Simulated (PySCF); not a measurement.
Ga(H)2(OH)(MeCN) (C₂H₆GaNO), SMILES C(C)#N.[GaH2][OH] (of its parts, which are bonded in the computed structure), neutral, multiplicity 1.

Coordinates come from a PBE-D3(BJ)/def2-SVP optimisation. The structure was generated by enumeration; whether it is a known compound was not checked.

The numbers are results of TDA-PBE/def2-SVPD (PySCF), not measurements.

Vertical excitations. 

| state | energy (eV) | λ (nm) | f | main pairs |
|---|---|---|---|---|
| S1 | 4.26 | 291 | 0.005 | HOMO→LUMO 73 %, HOMO→LUMO+1 23 % |
| S2 | 4.28 | 290 | 0.003 | HOMO→LUMO+1 76 %, HOMO→LUMO 20 % |
| S3 | 4.39 | 282 | 0.005 | HOMO−1→LUMO 91 % |
| S4 | 4.52 | 274 | 0.043 | HOMO−1→LUMO+1 92 % |
| S5 | 5.07 | 245 | 0.006 | HOMO−2→LUMO 68 %, HOMO→LUMO+2 24 % |
| S6 | 5.12 | 242 | 0.002 | HOMO→LUMO+2 60 %, HOMO−2→LUMO+1 32 % |
| S7 | 5.19 | 239 | 0.085 | HOMO−2→LUMO+1 57 %, HOMO−2→LUMO 23 %, HOMO→LUMO+2 16 % |
| S8 | 5.26 | 236 | 0.001 | HOMO−1→LUMO+2 100 % |
| S9 | 5.92 | 209 | 0.003 | HOMO−2→LUMO+2 100 % |
| S10 | 6.27 | 198 | 0.020 | HOMO→LUMO+3 81 %, HOMO→LUMO+4 13 % |
| T1 | 4.14 | 300 | 0 | HOMO→LUMO 99 % |
| T2 | 4.23 | 293 | 0 | HOMO→LUMO+1 99 % |
| T3 | 4.33 | 286 | 0 | HOMO−1→LUMO 97 % |
| T4 | 4.36 | 284 | 0 | HOMO−1→LUMO+1 97 % |
Triplets are in the Tamm–Dancoff approximation.
